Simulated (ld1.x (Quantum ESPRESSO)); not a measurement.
Logarithmic derivatives: Cu, ultrasoft

| Quantity | Value |
| --- | --- |
| Element | Cu |
| Generator | ld1.x (Quantum ESPRESSO) 7.5 |
| Type | ultrasoft |
| Functional | PBE |
| Relativity | scalar-relativistic |
| Frozen core | [Ar] |
| Valence charge | 11 |
| Reference configuration | 3d10 4s0 4p1 |
| Partial waves | 4s (bound, empty): rcut 1.35, rcutus 1.75 bohr; 4s channel at 0.3 Ry: rcut 1.35, rcutus 1.75 bohr; 4p (bound): rcut 1.90, rcutus 2.40 bohr; 4p channel at 1.65 Ry: rcut 1.90, rcutus 2.40 bohr; 3d (bound): rcut 1.00, rcutus 1.20 bohr; 3d channel at 0.25 Ry: rcut 1.00, rcutus 1.20 bohr |
| Local potential | all-electron potential smoothed inside 1.85 bohr (lloc = -1) |
| Core correction | Bessel-smoothed model core, default radius (core density twice the valence density) |
| Augmentation charge | built from norm-conserving waves at rcut, not smoothed further |

The phase is arctan(r·u′/u) with u = r·R(r), unwrapped; energies in Ry, scanned from -3 to 5 Ry. A pole is an energy at which the radial function vanishes at the test radius. The pseudo phase is shifted by a multiple of π to meet the all-electron one at the reference energy, and phase errors are pseudo minus all-electron; the curves can meet again beyond the range given. Levels narrower than the energy grid can be missing from the lists of poles.

For each channel, where are the poles, and over which energies does the pseudopotential scatter like the atom?

| channel | radius (bohr) | reference energy (Ry) | poles, all-electron | poles, pseudo | unbroken range about the reference energy with phases within 0.05 rad | phase error 1 Ry above the reference energy (rad) |
| --- | --- | --- | --- | --- | --- | --- |
| s | 2.59 | -0.45 | 1.13 | 1.12 | below 3.1 | -0.000 |
| p | 2.59 | -0.13 | 2.18 | 2.19 | below 4.8 | -0.001 |
| d | 2.59 | -0.53 | -0.43, 4.11 | -0.43, 4.12 | the whole range | -0.000 |

The ghost test of this file was not conclusive. Its overlap operator is not positive definite in a basis up to 400 Ry (lowest eigenvalue s -0.01), so the file is unfit for use: the generalised eigenproblem breaks down once the basis is large enough, and its test numbers describe a broken file.

Phases in the s channel:

```tsv
E (Ry)	all-electron	pseudo
-3.00	1.304	1.304
-2.76	1.287	1.287
-2.52	1.266	1.266
-2.28	1.240	1.240
-2.04	1.207	1.207
-1.80	1.163	1.163
-1.56	1.101	1.101
-1.32	1.007	1.008
-1.08	0.852	0.852
-0.84	0.561	0.561
-0.60	0.013	0.013
-0.36	-0.645	-0.645
-0.12	-1.052	-1.052
0.12	-1.263	-1.263
0.36	-1.385	-1.385
0.60	-1.463	-1.464
0.84	-1.520	-1.520
1.08	-1.563	-1.564
1.32	-1.599	-1.600
1.56	-1.630	-1.633
1.80	-1.659	-1.663
2.04	-1.687	-1.693
2.28	-1.716	-1.725
2.52	-1.747	-1.762
2.76	-1.781	-1.806
3.00	-1.822	-1.864
3.24	-1.873	-1.949
3.48	-1.939	-2.091
3.72	-2.033	-2.378
3.96	-2.176	-3.026
4.20	-2.413	-3.836
4.44	-2.817	-4.242
4.68	-3.369	-4.428
4.92	-3.828	-4.532
```

Timing: the calculation behind this took 3.5 s on one thread (processor not recorded).
